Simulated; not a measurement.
A set of 12 reactions (group exchange), with CCSD(T)/CBS values in kJ/mol:

| reaction | ΔE |
| --- | --- |
| `NB[Se][SiH3]` + `O[SiH3]` → `O[SiH2][Se][SiH3]` + `BN` | -17.9 |
| `[SiH3][CH2][InH2]` + `[InH3]` → `[SiH3][InH2]` + `[CH3][InH2]` | -20.1 |
| `[CH3][Ga]([F])[SH]` + `N[SiH2][SiH2]F` → `C[SiH](F)[SiH2]N` + `[F][GaH][SH]` | -3.4 |
| `[GaH2][AsH2]` + `CNC(O)F` → `CN[C](O)(F)[GaH2]` + `[AsH3]` | 100.5 |
| `C[O][GaH2]` + `[OH][SnH2][OH]` → `[CH3][SnH]([OH])[OH]` + `[OH][GaH2]` | -102.2 |
| `C/C(Br)=[CH]\[AlH2]` + `CB1CC1` → `[AlH2][B]1CC1` + `C/C=C(\C)Br` | 61.0 |
| `OB(O)S` + `BNC` → `CNBB(O)S` + H₂O | 129.2 |
| `C[O][Ge]([O]C)([O]C)[Si](Cl)(Cl)Cl` + `CNNC` → `C[NH][Ge]([O]C)([O]C)[O]C` + `CN[Si](Cl)(Cl)Cl` | -233.9 |
| `F[CH](F)[AlH2]` + `BC` → `CB[CH](F)[AlH2]` + H–F | -99.5 |
| `OC[SiH](O)[SiH3]` + `COC(C)=O` → `COC(=O)CCO` + `O[SiH2][SiH3]` | 5.5 |
| `[F][GeH]` + `CCC(C)OC(C)(C)C` → `CC(C)(C)[O][Ge][F]` + `CCCC` | -199.1 |
| `C=NBI` + SiH₄ → `C=NB[SiH3]` + HI | 72.2 |

Calculated with an electronic-structure code (gas phase, PBE0-D4/def2-TZVP geometries, no zero-point term in ΔE). CBS: MP2 limit from def2 TZ/QZ plus the TZ coupled-cluster correction, frozen cores. This one scheme is used for every species. Double bonds are as drawn, so ΔE can hold a change between cis and trans. Functionals use def2-TZVPP. B3LYP here is the variant with VWN-RPA as its local correlation; programs differ in this. Elements past krypton have def2 core potentials. For As, Br, Ga, Ge, I, In, Se, Sn outer-core shells are correlated without core-valence functions, which leaves a few kJ/mol of doubt a bond. Scalar relativity is left out up to krypton. One conformer a species, not always the lowest. Close contacts that the SMILES don't draw, and that count in the energies: Al···F 1.96 Å in `F[CH](F)[AlH2]`.

Give the mean, mean absolute and largest difference (level minus CCSD(T)/CBS, kJ/mol) for: PBE-D4, r2SCAN-D4, PBE0-D4, B3LYP-D4, r2SCAN, PBE0, MP2/def2-TZVPP, SCS-MP2/def2-TZVPP, CCSD/def2-TZVPP, CCSD(T)/def2-TZVPP, HF/def2-QZVPP, HF/CBS(def2), MP2/CBS(def2), CCSD/CBS(def2). (An estimate is asked.)

The calculation gave: 
| level | mean | mean absolute | largest |
| --- | --- | --- | --- |
| PBE-D4 | 0.8 | 9.4 | 41.9 |
| r2SCAN-D4 | 2.2 | 5.7 | 14.0 |
| PBE0-D4 | 1.0 | 7.0 | 24.2 |
| B3LYP-D4 | 4.0 | 7.1 | 19.6 |
| r2SCAN | 2.2 | 6.4 | 12.9 |
| PBE0 | 1.4 | 6.4 | 22.0 |
| MP2/def2-TZVPP | 0.4 | 5.5 | -12.2 |
| SCS-MP2/def2-TZVPP | 2.8 | 5.4 | 13.1 |
| CCSD/def2-TZVPP | 2.2 | 4.5 | 11.7 |
| CCSD(T)/def2-TZVPP | 1.5 | 2.8 | 6.0 |
| HF/def2-QZVPP | 10.4 | 15.8 | 66.6 |
| HF/CBS(def2) | 10.4 | 15.9 | 66.7 |
| MP2/CBS(def2) | -1.1 | 6.7 | 13.3 |
| CCSD/CBS(def2) | 0.7 | 2.0 | 6.9 |

The largest T1 diagnostic in the set is 0.017, for `C=NB[SiH3]` (customary mark 0.02).

CCSD(T)/CBS is a level of theory with its own doubt, and the functionals carry their triple-zeta basis error, so these figures describe this set and don't rank the functionals.

Wall-clock times of runs on species here (2 to 27 atoms): PBE-D4/def2-TZVPP single point (48 runs), 0.2 to 6.5 s each on 2 to 8 threads, plus one NVIDIA H100 GPU for 6 of the runs; B3LYP-D4/def2-TZVPP single point (48 runs), 0.25 to 9 s each on 2 to 8 threads, plus one NVIDIA H100 GPU for 6 of the runs; r2SCAN-D4/def2-TZVPP single point (48 runs), 0.45 to 8.6 s each on 2 to 8 threads, plus one NVIDIA H100 GPU for 6 of the runs; MP2/def2-QZVPP single point (37 runs), 3.5 to 47 s each on 2 to 8 threads, plus one NVIDIA H100 GPU for 7 of the runs; PBE0-D4/def2-TZVP relaxation (47 runs), 0.76 s to 2.7 min each on 2 to 8 threads, plus one NVIDIA H100 GPU for 6 of the runs; PBE0-D4/def2-TZVP vibrational analysis (37 runs), 0.8 s to 4.1 min each on 2 to 8 threads, plus one NVIDIA H100 GPU for 2 of the runs. They ran on various AMD EPYC, Arm Neoverse and Intel Xeon processors (where recorded). Some hosts and some GPUs were shared, and the program was a development build.
